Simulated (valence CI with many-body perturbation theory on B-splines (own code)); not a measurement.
Energy levels of Rg97+

Calculated by valence CI with perturbative core correlation (CI+MBPT): four valence electrons over a frozen Dirac-Fock core [Ne], a basis of 9 s, 9 p, 8 d, 6 f, 3 g, 1 h functions for each j, with the one-electron correlation potential Σ1, the two-electron term Σ2, the three-electron term Σ3, Breit, model QED; selected CI, second order for the rest, scaled by the run's own slope (own B-spline code, finite nucleus).

The last digits are not significant, and no measured levels were compared; by estimate large intervals hold to a few tenths of a per cent, small ones and those within an open d or f shell to about a per cent. The start configuration was taken from a lighter ion of the sequence.

Levels 1 to 45 of 45, with energies above the lowest level, (3s^2 3p1/2^2) J=0. "Leading %" is the weight of the configuration and term that name the level; weights of strongly mixed levels are sums over their largest components and can fall short, so below about 35 % the name and the second component can differ from the true leading terms, or belong to a minority configuration. In the jj column 3d3/2^4 stands for four electrons in 3d with j = 3/2.

| No. | Configuration | Term | J | E (eV) | Leading % | Leading jj | g |
| --- | --- | --- | --- | --- | --- | --- | --- |
| 1 | 3s2 3p2 | 3P | 0 | 0.0 | 67 | 3s^2 3p1/2^2 (100 %) |  |
| 2 | 3s2 3p2 | 3P | 1 | 2832.1 | 100 | 3s^2 3p1/2 3p3/2 (100 %) | 1.471 |
| 3 | 3s2 3p2 | 1D | 2 | 2844.8 | 66 | 3s^2 3p1/2 3p3/2 (100 %) | 1.130 |
| 4 | 3s 3p3 | 3P° | 2 | 3160.6 | 48 | 3s 3p1/2^2 3p3/2 (96 %) | 1.450 |
| 5 | 3s 3p3 | 1P° | 1 | 3195.2 | 22 | 3s 3p1/2^2 3p3/2 (69 %) | 1.025 |
| 6 | 3s2 3p 3d | 3F° | 2 | 3200.7 | 73 | 3s^2 3p1/2 3d3/2 (97 %) | 0.748 |
| 7 | 3s2 3p 3d | 3D° | 1 | 3294.6 | 35 | 3s^2 3p1/2 3d3/2 (69 %) | 0.905 |
| 8 | 3s 3p2 3d | 3D | 1 | 3538.6 | 49 | 3s 3p1/2^2 3d3/2 (100 %) | 0.460 |
| 9 | 3s 3p2 3d | 3D | 2 | 3552.4 | 30 | 3s 3p1/2^2 3d3/2 (100 %) | 1.073 |
| 10 | 3s2 3p 3d | 3P° | 2 | 3758.6 | 48 | 3s^2 3p1/2 3d5/2 (100 %) | 1.262 |
| 11 | 3s2 3p 3d | 3F° | 3 | 3763.6 | 46 | 3s^2 3p1/2 3d5/2 (100 %) | 1.077 |
| 12 | 3s 3p2 3d | 3D | 3 | 4088.5 | 40 | 3s 3p1/2^2 3d5/2 (100 %) | 1.305 |
| 13 | 3s 3p2 3d | 3D | 2 | 4114.9 | 27 | 3s 3p1/2^2 3d5/2 (100 %) | 1.030 |
| 14 | 3s2 3p2 | 3P | 2 | 5694.9 | 66 | 3s^2 3p3/2^2 (99 %) | 1.298 |
| 15 | 3s2 3p2 | 1S | 0 | 5729.0 | 66 | 3s^2 3p3/2^2 (99 %) |  |
| 16 | 3s 3p3 | 3D° | 2 | 5971.7 | 50 | 3s 3p1/2 3p3/2^2 (94 %) | 1.488 |
| 17 | 3s 3p3 | 3D° | 3 | 6005.3 | 95 | 3s 3p1/2 3p3/2^2 (95 %) | 1.285 |
| 18 | 3s 3p3 | 3P° | 0 | 6016.9 | 77 | 3s 3p1/2 3p3/2^2 (77 %) |  |
| 19 | 3s 3p3 | 1D° | 2 | 6037.2 | 45 | 3s 3p1/2 3p3/2^2 (59 %) | 1.103 |
| 20 | 3s 3p3 | 3P° | 1 | 6043.3 | 22 | 3s 3p1/2 3p3/2^2 (66 %) | 1.214 |
| 21 | 3s 3p3 | 3P° | 1 | 6070.5 | 36 | 3s 3p1/2 3p3/2^2 (99 %) | 1.297 |
| 22 | 3s2 3p 3d | 3F° | 3 | 6100.9 | 49 | 3s^2 3p3/2 3d3/2 (95 %) | 1.048 |
| 23 | 3s2 3p 3d | 3P° | 0 | 6122.9 | 77 | 3s^2 3p3/2 3d3/2 (77 %) |  |
| 24 | 3s2 3p 3d | 3P° | 1 | 6123.3 | 36 | 3s^2 3p3/2 3d3/2 (66 %) | 1.122 |
| 25 | 3s 3p3 | 1D° | 2 | 6126.1 | 32 | 3s^2 3p3/2 3d3/2 (53 %) | 1.033 |
| 26 | 3s 3p2 3d | 5F | 2 | 6322.6 | 36 | 3s 3p1/2 3p3/2 3d3/2 (89 %) | 1.062 |
| 27 | 3s 3p2 3d | 5D | 0 | 6330.8 | 77 | 3s 3p1/2 3p3/2 3d3/2 (97 %) |  |
| 28 | 3s 3p2 3d | 5D | 1 | 6333.9 | 47 | 3s 3p1/2 3p3/2 3d3/2 (100 %) | 1.065 |
| 29 | 3s 3p2 3d | 5F | 3 | 6343.6 | 38 | 3s 3p1/2 3p3/2 3d3/2 (100 %) | 1.085 |
| 30 | 3s 3p2 3d | 3G | 4 | 6372.9 | 34 | 3s 3p1/2 3p3/2 3d3/2 (99 %) | 1.105 |
| 31 | 3p4 | 3P | 2 | 6376.6 | 32 | 3s 3p1/2 3p3/2 3d3/2 (49 %) | 1.248 |
| 32 | 3s 3p2 3d | 3F | 2 | 6393.5 | 48 | 3s 3p1/2 3p3/2 3d3/2 (83 %) | 0.895 |
| 33 | 3p4 | 1S | 0 | 6404.0 | 36 | 3p1/2^2 3p3/2^2 (54 %) |  |
| 34 | 3s 3p2 3d | 1F | 3 | 6411.8 | 28 | 3s 3p1/2 3p3/2 3d3/2 (100 %) | 1.044 |
| 35 | 3s 3p2 3d | 3D | 1 | 6421.9 | 27 | 3s 3p1/2 3p3/2 3d3/2 (100 %) | 1.061 |
| 36 | 3s 3p2 3d | 3F | 3 | 6424.6 | 26 | 3s 3p1/2 3p3/2 3d3/2 (100 %) | 1.090 |
| 37 | 3s 3p2 3d | 3D | 1 | 6426.9 | 35 | 3s 3p1/2 3p3/2 3d3/2 (100 %) | 1.288 |
| 38 | 3s 3p2 3d | 3D | 2 | 6436.7 | 16 | 3s 3p1/2 3p3/2 3d3/2 (82 %) | 1.208 |
| 39 | 3s2 3d2 | 3F | 2 | 6470.5 | 22 | 3s 3p1/2 3p3/2 3d3/2 (48 %) | 0.985 |
| 40 | 3s 3p2 3d | 3D | 1 | 6479.1 | 34 | 3s 3p1/2 3p3/2 3d3/2 (100 %) | 0.995 |
| 41 | 3s2 3d2 | 3P | 0 | 6485.7 | 24 | 3s^2 3d3/2^2 (38 %) |  |
| 42 | 3s2 3d2 | 3F | 2 | 6537.4 | 33 | 3s 3p1/2 3p3/2 3d3/2 (47 %) | 0.886 |
| 43 | 3s2 3d2 | 3P | 0 | 6580.2 | 34 | 3s^2 3d3/2^2 (55 %) |  |
| 44 | 3s2 3p 3d | 3F° | 4 | 6583.5 | 99 | 3s^2 3p3/2 3d5/2 (99 %) | 1.218 |
| 45 | 3s2 3p 3d | 1D° | 2 | 6602.2 | 45 | 3s^2 3p3/2 3d5/2 (99 %) | 1.187 |

The ionisation energy to 3s2 3p 2P°_1/2 of the next ion comes out as 18853 eV. All 45 levels together are meant to be complete up to 6631.7 eV.

The calculation behind this needed 49 s (wall time) on one thread of Arm Neoverse N1. The host was shared, so the time is rough.
